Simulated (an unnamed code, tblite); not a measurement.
Cost and result up the ladder for BCl2(NCO) (BCNCl₂O) (6 atoms). The state is a singlet with charge 0. Geometry: r2SCAN-D4/def2-SVP.

```xyz
6

B     0.214    0.975    0.063
Cl   -1.081    2.123    0.371
Cl    1.858    1.561   -0.135
N    -0.063   -0.396   -0.026
C    -0.335   -1.563   -0.100
O    -0.594   -2.701   -0.173
```

The unnamed code on 4 threads of Arm Neoverse V2 on a shared host; xTB runs through tblite. Times are rough, summed over both states, and most runs start from the orbitals of an earlier one. PBE0-D4/def2-TZVP serves as the yardstick here, not as an exact answer. The other state is a doublet.

The xTB rows come from tblite.

Raw xTB energies of ions are shifted by several eV.

| level | functions | wall time | vertical IE (eV) | difference from PBE0-D4/def2-TZVP (eV) |
| --- | --- | --- | --- | --- |
| GFN2-xTB | 34 | - | 15.17 | 4.13 |
| GFN1-xTB | 34 | - | 15.76 | 4.72 |
| PBE-D4/def2-TZVP | 198 | 4.2 s | 10.49 | -0.55 |
| PBE0-D4/def2-TZVP | 198 | 7.5 s | 11.04 | 0.00 |
| r2SCAN-D4/def2-TZVP | 198 | 11 s | 10.72 | -0.32 |
